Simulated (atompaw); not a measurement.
# N: PAW (atompaw) pseudisation with PBE, scalar-relativistic reference atom.

Input for atompaw 4.2.0.5:

```
N 7
GGA-PBE scalarrelativistic loggrid 1500 logderivrange -3 5 201
2 2 0 0 0 0
2 0 1.5
2 1 3.5
0 0 0
c
v
v
2
2.25 2.05 2.05 1.85
y
1.1
n
y
1
n
y
0.1
n
custom rrkj gramschmidtortho besselshape
bessel
2.25
2.25
2.15
2.25
2.25
PWSCFOUT
UPFDX 0.0125d0 UPFXMIN -7.d0 UPFZMESH 7.d0
END
```

Command:

```bash
atompaw < N.input > N.log
```

The program printed (summary file):

```
Completed calculations for N (AE)

 Exchange-correlation type: GGA, Perdew-Burke-Ernzerhof

 Radial integration grid is logarithmic
 r0 =   1.0695298E-03 h =   7.4867086E-03   n =      1500 rmax =   8.0000000E+01

 Scalar relativistic calculation

 AEatom converged in  28 iterations
   nz     =   7.00
   delta  =       2.885379619486E-17

 All Electron Orbital energies:
  n  l      occupancy      energy
  1  0      2.0000000E+00 -2.8307552E+01
  2  0      1.5000000E+00 -1.3826605E+00
  2  1      3.5000000E+00 -5.3685889E-01

 Total energy
   Total                    :     -108.48344916982460

 ---
 Completed calculations for N (SC)

 Exchange-correlation type: GGA, Perdew-Burke-Ernzerhof

 Radial integration grid is logarithmic
 r0 =   1.0695298E-03 h =   7.4867086E-03   n =      1500 rmax =   8.0000000E+01

 Scalar relativistic calculation

 SCatom converged in   1 iterations
   nz     =   7.00
   delta  =       1.728285439582E-17

 Valence Electron Orbital energies:
  n  l      occupancy      energy
   2  0      1.5000000E+00 -1.3826605E+00
   2  1      3.5000000E+00 -5.3685889E-01

 Total energy
   Total                    :     -108.48344917023041
   Valence                  :      -27.18633894958495

 PAW parameters:
       lmax =            2
         rc =    2.2657249641938222
        irc =         1024
   rc_shape =    2.0555003841925008
    rc_vloc =    2.0555003841925008
    rc_core =    1.8508553699043035
   Vloc: truncated form - Vps(r)=A.sin(qr)/r for r<rc
   Projector type: RRKJ pseudization + Gram-Schmidt ortho.
   Bessel compensation charge shape zeroed at   2.0555E+00

 Number of basis functions     5
 No.   n  nodes  l      Energy         Cp coeff         Occ
  1    2    1    0   -0.1382660E+01  0.1000000E+01  0.1500000E+01
  2  999    2    0    0.1100000E+01  0.8214869E+00  0.0000000E+00
  3    2    0    1   -0.5368589E+00  0.1000000E+01  0.3500000E+01
  4  999    1    1    0.1000000E+01  0.5547074E+00  0.0000000E+00
  5  999    0    2    0.1000000E+00  0.1000000E+01  0.0000000E+00

 Eigenvalues of overlap operator (in the basis of projectors):
    1        2.28921208E-01
    2        3.39165252E-01
    3        1.61074542E+00
    4        2.56081663E+00
    5        1.48261156E+01

 Orbital leakage outside PAW augmentation regions
   orb  is_core?  %out_of_sphere
   1 0    T           0.00
   2 0    F           7.37
   2 1    F          15.24

 Summary of PAW energies
   Total valence energy     :    -27.18646789976813
   Smooth energy            :      7.49580910355696
   One center               :    -34.68227700332508
   Smooth kinetic           :      5.96420412910853
   Vloc energy              :      2.36416571831857
   Smooth exch-corr         :     -2.66775812731613
   One-center xc            :    -10.40012248569955
```

The run took about 1.5 s on one core of a shared server CPU.
